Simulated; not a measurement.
Reading a saddle point

A first-order saddle point of SiN2H4Cl2, closed shell, PBE0-D4/def2-TZVP, with one imaginary mode of 1314i cm⁻¹:

```
atom    x (Å)    y (Å)    z (Å)
 Si1  -0.5471   0.2162   0.4534
  N2   1.1360  -0.2599  -0.1140
  N3  -1.0081  -0.0399  -1.0833
  H4   0.4101  -0.3322  -1.0849
 Cl5  -0.4193   2.0829   1.2986
 Cl6  -1.0588  -1.0233   2.0081
  H7   1.5221  -1.1318   0.2265
  H8   1.8495   0.4582  -0.1367
  H9  -1.8844   0.0299  -1.5676
```

Computed with an electronic-structure code (basis: def2-TZVPP and def2-QZVPP); correlated methods freeze the cores. Extrapolation: Hartree–Fock as exp(−7.88 √X), correlation as X^−2.97.

Question: Which contacts change along the imaginary mode, and what lies on either side? (A judgement: the text doesn't fix the answer.)

Answer: By the calculation: The step is SiN₂H₄Cl₂ ([NH2][Si]([NH2])([Cl])[Cl]) → SiNHCl₂ ([NH][Si]([Cl])[Cl]) + NH₃ (still joined by a long Si–N bond), with the molecules in contact on both sides. Shortening one way: N2–H4; lengthening the same way: Si1–N2, N3–H4.
```json
{"pair": "N2–H4", "one side (Å)": "3.03", "saddle (Å)": "1.21", "other side (Å)": "1.02"}
{"pair": "Si1–N2", "one side (Å)": "1.69", "saddle (Å)": "1.84", "other side (Å)": "1.90"}
{"pair": "N3–H4", "one side (Å)": "1.01", "saddle (Å)": "1.45", "other side (Å)": "2.35"}
```

Question: Which side is lower, and how far does the saddle lie above each? (Judge from chemistry; the value comes from the calculation.)

Answer: The calculation gives: The side with Si1–N2, N3–H4 short is lower by 43.76 kcal/mol; the saddle lies 53.83 kcal/mol above it and 10.07 kcal/mol above the other (CCSD(T) at an estimated basis limit (MP2 extrapolated from triple and quadruple zeta, plus CCSD(T) − MP2 in triple zeta); electronic energies).

The T1 diagnostic stays at or below 0.012.

Labels in which every atom is bracketed show which atoms are joined, not bond orders.

For scale, one of the runs: CCSD(T)/def2-TZVPP, 244 basis functions, launched by `dft run in.yaml --threads 4 --pin off --events-out ev --progress --plain --max-ram 9574MiB`. Time: 2.4 min of wall clock on 4 CPU threads of an Arm Neoverse V1; the host was shared. Peak host memory: 4.6 GiB.
